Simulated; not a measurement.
The numbers below are computed, except where a source is named.
All-electron atom: Ag III in [Kr] 4d9.

Code: a radial shooting solver on a logarithmic mesh with Libxc functionals. Model: scalar-relativistic Kohn-Sham, LDA (Slater exchange, Perdew-Wang correlation), spin-unpolarised, spherical densities, point nucleus.

Energy parts (hartree):
total: -5310.01431
kinetic: 5515.15745
electron-nucleus: -12803.26661
Hartree: 2121.54195
exchange-correlation: -143.44710

Orbitals (lengths in bohr, moments of r in powers of bohr):
orbital  occ.  eigenvalue (hartree)  <1/r>     <r^2>      <r>
1s          2             -930.5597  49.38  0.001311  0.03114
2s          2             -137.7610  11.22   0.02150   0.1351
2p          6             -123.7353  10.84   0.01692   0.1177
3s          2             -25.92216  3.938    0.1559   0.3692
3p          6             -21.31533  3.754    0.1574   0.3681
3d         10             -14.02740  3.529    0.1427   0.3460
4s          2              -4.32363  1.521    0.9368   0.9090
4p          6              -2.98063  1.368     1.134   0.9945
4d          9              -1.07127  1.024     2.060    1.311

The highest occupied level is 4d at -29.151 eV. For comparison, the ionisation energy in NIST's Atomic Spectra Database is 34.8 eV (semi-empirical). In exact Kohn-Sham theory the highest level is minus the ionisation energy, but local and semilocal functionals leave it too shallow, through self-interaction and a potential that decays too fast; potentials with the right tail come closer. The density falls to 0.001 e/bohr^3 at r = 3.30 bohr.

Beside tabulated values, note that spin-unpolarised runs miss the spin-polarisation part of the exchange energy of open shells.

Cost: the run behind this needed 0.14 s on one thread (processor not recorded).
